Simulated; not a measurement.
CH7NOSi, SMILES `OCN[SiH3]`. Total charge 0; spin multiplicity 1.

```xyz
11

O     2.027   -0.192   -1.034
C     0.624   -0.116   -1.056
N     0.091    0.576    0.080
Si   -1.199   -0.001    1.060
H     2.279   -0.547   -0.175
H     0.387    0.382   -2.001
H     0.171   -1.118   -1.081
H     0.331    1.556    0.104
H    -0.947   -1.437    1.352
H    -2.555    0.094    0.443
H    -1.209    0.804    2.308
```

Task: What are the harmonic wavenumbers in cm⁻¹ at PBE0-D4/def2-TZVP (finite differences of forces, unscaled)? (Estimate.)

Result: The calculation gave: 68, 104, 223, 345, 423, 534, 689, 702, 832, 914, 969, 982, 1031, 1080, 1160, 1228, 1365, 1417, 1453, 1516, 2184, 2219, 2233, 2999, 3066, 3614, 3839.

Task: Is this a minimum?

Result: Yes, all 27 modes are real.

Task: Give the ideal-gas thermochemistry at 298.15 K and 1 bar (rigid rotor, harmonic oscillator; point group C1, symmetry number 1).

Result: Zero-point energy 222.4 kJ/mol; H(298) − E = 241.4 kJ/mol; entropy 325.8 J/(mol·K), of which translation 163.1, rotation 105.8, vibration 57.0; G(298) − E = 144.3 kJ/mol. Modes under 100 cm⁻¹ are hindered rotations or soft bends, so the harmonic entropy is rough.

Task: Rotational constants (cm⁻¹)?

Result: 0.7026, 0.08461, 0.0842.

Wall times of runs on this molecule (11 atoms): PBE0-D4/def2-TZVP relaxation, 43 s; PBE0-D4/def2-TZVP vibrational analysis, 2.7 min. They ran on 4 threads (processor not recorded). The program was a development build.
